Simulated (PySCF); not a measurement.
The numbers are results of M06-2X/def2-TZVP // B3LYP-D3(BJ)/def2-SVP in PySCF, not measurements. All species are isolated molecules in the gas phase. One relaxed conformer stands for a flexible species; it need not be the lowest. Excitations are Tamm–Dancoff values on a coarser integration grid. The basis has no diffuse functions, so Rydberg states are missing or too high.

Reference species (SMILES): `C[N](C)[Al]([N](C)C)[N](C)C` (neutral, multiplicity 1).

```json
{
 "HOMO–LUMO gap": "8.04 eV",
 "T1 excitation (TDA)": "4.89 eV",
 "S1 oscillator strength": "0.001"
}
```

After one change: the HOMO–LUMO gap falls by 0.17 eV; the T1 excitation (TDA) drops by 0.25 eV; the S1 oscillator strength stays essentially unchanged.

Problem. Name the change that produced these shifts. The new species is one of these.
(A) `C[N](C)[Al]([I])[N](C)C` (C–N–Al–I torsion -20°, I–Al–N–C torsion -20°)
(B) `[I][Al]([I])[I]`
(C) `C[N](C)[Al]([I])[I]` (C–N–Al–I torsion 0°)

Solution. A, `C[N](C)[Al]([I])[N](C)C` (C–N–Al–I torsion -20°, I–Al–N–C torsion -20°)
